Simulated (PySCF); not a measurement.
C₄H₆ClF, SMILES FC1(Cl)CCC1. Atoms are numbered in the order given.

```xyz
12

F      1.6742    -0.5309     0.0000
C      0.4100    -0.0640     0.0000
Cl    -0.7055    -1.4687     0.0000
C      0.0416     0.9521    -1.0801
C     -0.7502     1.7186     0.0000
C      0.0416     0.9521     1.0801
H      0.9530     1.4908    -1.3809
H     -0.4801     0.5790    -1.9710
H     -0.6649     2.8134     0.0000
H     -1.8133     1.4408     0.0000
H     -0.4801     0.5790     1.9710
H      0.9530     1.4908     1.3809
```
Charge 0, spin multiplicity 1.

Geometry: PBE0-D3(BJ)/def2-SVP.

All values below come from ωB97X/def2-TZVP (PySCF).

ESP charges are fitted to the potential on shells at 1.4 to 2.0 van der Waals radii. Atomic charges (e):

```json
[
 {"atom": "F1", "ESP fit": "-0.20", "meta-Löwdin": "-0.29", "IAO": "-0.30", "Mulliken": "-0.19"},
 {"atom": "C2", "ESP fit": "0.28", "meta-Löwdin": "0.35", "IAO": "0.34", "Mulliken": "0.33"},
 {"atom": "Cl3", "ESP fit": "-0.14", "meta-Löwdin": "-0.13", "IAO": "-0.12", "Mulliken": "-0.13"},
 {"atom": "C4", "ESP fit": "-0.25", "meta-Löwdin": "-0.22", "IAO": "-0.28", "Mulliken": "-0.27"},
 {"atom": "C5", "ESP fit": "-0.13", "meta-Löwdin": "-0.20", "IAO": "-0.26", "Mulliken": "-0.22"},
 {"atom": "C6", "ESP fit": "-0.25", "meta-Löwdin": "-0.22", "IAO": "-0.28", "Mulliken": "-0.27"},
 {"atom": "H7", "ESP fit": "0.15", "meta-Löwdin": "0.12", "IAO": "0.15", "Mulliken": "0.12"},
 {"atom": "H8", "ESP fit": "0.11", "meta-Löwdin": "0.12", "IAO": "0.15", "Mulliken": "0.13"},
 {"atom": "H9", "ESP fit": "0.08", "meta-Löwdin": "0.11", "IAO": "0.14", "Mulliken": "0.11"},
 {"atom": "H10", "ESP fit": "0.09", "meta-Löwdin": "0.12", "IAO": "0.14", "Mulliken": "0.13"},
 {"atom": "H11", "ESP fit": "0.11", "meta-Löwdin": "0.12", "IAO": "0.15", "Mulliken": "0.13"},
 {"atom": "H12", "ESP fit": "0.15", "meta-Löwdin": "0.12", "IAO": "0.15", "Mulliken": "0.12"}
]
```

Question: Give the Mayer and Wiberg (Löwdin basis) orders of the bonds. (An estimate is asked for; the answer gives what the named calculation found.)

Answer: 
```json
[
 {"bond": "F1–C2", "Mayer": "1.10", "Wiberg": "1.73"},
 {"bond": "C2–Cl3", "Mayer": "1.09", "Wiberg": "1.55"},
 {"bond": "C2–C4", "Mayer": "0.98", "Wiberg": "1.15"},
 {"bond": "C4–C5", "Mayer": "0.97", "Wiberg": "1.17"},
 {"bond": "C2–C6", "Mayer": "0.98", "Wiberg": "1.15"},
 {"bond": "C5–C6", "Mayer": "0.97", "Wiberg": "1.17"},
 {"bond": "C4–H7", "Mayer": "0.96", "Wiberg": "0.84"},
 {"bond": "C4–H8", "Mayer": "0.97", "Wiberg": "0.87"},
 {"bond": "C5–H9", "Mayer": "0.98", "Wiberg": "0.88"},
 {"bond": "C5–H10", "Mayer": "0.97", "Wiberg": "0.86"},
 {"bond": "C6–H11", "Mayer": "0.97", "Wiberg": "0.87"},
 {"bond": "C6–H12", "Mayer": "0.96", "Wiberg": "0.84"}
]
```
